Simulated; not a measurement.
Geometry optimisation, RKS PBE/STO-3G.

Input:

```yaml
crystal:
  periodic: [false, false, false]
  atoms:
    - { symbol: C, position_ang: [0.1721, -2.0665, 1.2378] }
    - { symbol: C, position_ang: [0.908, -0.9492, 1.2369] }
    - { symbol: Si, position_ang: [1.6792, -0.3284, -0.3236] }
    - { symbol: C, position_ang: [1.1063, 1.3617, -0.7659] }
    - { symbol: Al, position_ang: [-0.8868, 1.1976, -1.2917] }
    - { symbol: C, position_ang: [-2.2377, 0.6181, 0.0594] }
    - { symbol: H, position_ang: [-0.0341, -2.5698, 0.3124] }
    - { symbol: H, position_ang: [-0.3112, -2.3391, 2.1364] }
    - { symbol: H, position_ang: [1.0716, -0.3833, 2.2044] }
    - { symbol: H, position_ang: [1.4759, -1.2697, -1.3915] }
    - { symbol: H, position_ang: [3.1497, -0.2158, -0.0618] }
    - { symbol: H, position_ang: [1.6225, 1.7599, -1.6076] }
    - { symbol: H, position_ang: [1.0879, 2.0664, 0.0852] }
    - { symbol: H, position_ang: [-1.3742, 1.5969, -2.7371] }
    - { symbol: H, position_ang: [-2.7134, -0.3515, -0.2883] }
    - { symbol: H, position_ang: [-3.0052, 1.4215, 0.1999] }
    - { symbol: H, position_ang: [-1.7298, 0.4509, 1.0353] }
basis:
  gaussian: { orbitals: STO-3G }
hamiltonian:
  xc: pbe
relax:
  f_tol: 0.02
  max_steps: 40
scf:
  lower_state_search: "off"
```

Run as:

```bash
$ dft run input.yaml --threads 1 --pin off --max-ram 2048MiB --backend cpu --events-out ev --progress --plain --runs-dir out
```

Where does it end, and by what steps?

The run ended unconverged. Limits of this set-up: minimal basis. After 39 steps the energy has fallen by 0.927 eV; H14 moved furthest, 2.45 Å.

| step | energy less start (eV) | largest force component (eV/Å) | accepted |
| --- | --- | --- | --- |
| 0 | 0.0000 | 4.311 | yes |
| 2 | -0.5659 | 1.464 | yes |
| 4 | -0.6804 | 0.114 | yes |
| 6 | -0.6864 | 0.111 | yes |
| 8 | -0.6895 | 0.116 | yes |
| 10 | -0.6928 | 0.163 | yes |
| 12 | -0.6960 | 0.120 | yes |
| 14 | -0.7008 | 0.178 | yes |
| 16 | -0.7043 | 0.059 | yes |
| 18 | -0.7080 | 0.091 | yes |
| 20 | -0.7117 | 0.119 | yes |
| 22 | -0.7135 | 0.158 | yes |
| 24 | -0.7252 | 0.106 | yes |
| 26 | -0.7720 | 0.228 | yes |
| 28 | -0.8656 | 0.274 | yes |
| 30 | -0.9003 | 0.119 | yes |
| 32 | -0.9049 | 0.053 | yes |
| 34 | -0.9154 | 0.155 | yes |
| 36 | -0.9224 | 0.074 | yes |
| 38 | -0.9258 | 0.078 | yes |
| 39 | -0.9271 | 0.067 | yes |

```xyz
17
Properties=species:S:1:pos:R:3
C -0.055 -1.942 0.160
C 0.612 -0.979 0.866
Si 1.983 0.084 0.098
C 0.904 1.033 -1.113
Al -0.830 0.225 -0.738
C -1.941 1.042 0.612
H 0.317 -2.316 -0.812
H -0.921 -2.494 0.572
H 0.209 -0.734 1.870
H 2.972 -0.810 -0.504
H 2.614 0.861 1.163
H 1.257 0.905 -2.150
H 0.925 2.113 -0.887
H -1.485 -0.660 -1.781
H -2.574 0.308 1.145
H -2.635 1.771 0.156
H -1.372 1.593 1.382
```

Time of the run: 2.7 min on 1 thread of Intel(R) Xeon(R) Platinum 8259CL CPU @ 2.50GHz (Skylake/Cascade Lake) (shared host), peak memory 0.14 GiB.
